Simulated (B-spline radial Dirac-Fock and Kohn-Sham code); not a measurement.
**Neutral flerovium: differential elastic cross section for electrons at 2.24 keV**

Method: relativistic (Dirac) partial waves in the static field of the Dirac-Fock atom with Furness-McCarthy exchange, without polarisation or absorption potentials. Computed with an atomic code on a B-spline grid.

| θ (°) | dσ/dΩ (a₀²/sr) | Sherman function |
| --- | --- | --- |
| 0 | 306 | 0.000 |
| 0.5 | 299 | 0.000 |
| 1 | 280 | 0.000 |
| 2 | 220 | 0.000 |
| 4 | 108 | 0.000 |
| 8 | 24.3 | 0.001 |
| 12 | 7.25 | -0.004 |
| 16 | 3.21 | -0.015 |
| 24 | 1.12 | -0.012 |
| 32 | 0.559 | 0.060 |
| 45 | 0.227 | 0.061 |
| 60 | 0.0958 | -0.300 |
| 75 | 0.118 | 0.113 |
| 90 | 0.0558 | 0.494 |
| 105 | 0.0203 | -0.756 |
| 120 | 0.141 | -0.170 |
| 135 | 0.0857 | 0.004 |
| 150 | 0.0232 | -0.259 |
| 165 | 0.440 | -0.049 |
| 180 | 0.790 | 0.000 |

The total elastic cross section is 8.88 a₀², the first transport cross section 1.49 a₀² and the second, weighted with (3/2) sin²θ, 1.53 a₀². The mean deflection is ⟨1 − cos θ⟩ = 0.168, and 6.8 % of the collisions scatter beyond 90°.

On this grid of angles the cross section has minima near 60°, 105°, 150°.
